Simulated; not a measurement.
Ar3+, 15 electrons, occupied as [Ne] 3s2 3p3. All-electron calculation, scalar-relativistic Kohn-Sham, exchange-only LDA, spin-polarised, spherical densities, point nucleus; open shells are filled with parallel spins first. Program: a radial shooting solver on a logarithmic mesh with Libxc functionals.

Normalised radial functions P(r) = r R(r), r in bohr:

r	3s up
0.003977	0.0585
0.005701	0.0809
0.008106	0.1097
0.01153	0.1458
0.01652	0.1892
0.02349	0.2336
0.0334	0.2693
0.04788	0.2767
0.06808	0.2269
0.0968	0.0922
0.1387	-0.1364
0.1973	-0.3856
0.2805	-0.5105
0.4021	-0.3301
0.5717	0.1761
0.8129	0.7508
1.165	0.9824
1.657	0.7152
2.356	0.2905
3.377	0.0544
4.801	0.0039

3s up: eigenvalue -65.869 eV, 2 radial nodes at r = 0.114, 0.515 bohr, <r> = 1.29 bohr, 90 % of the charge inside 1.92 bohr.

Time and hardware: the calculation behind this needed 0.13 s of wall time on one thread of Arm Neoverse N1. The host was shared, so the time is rough.
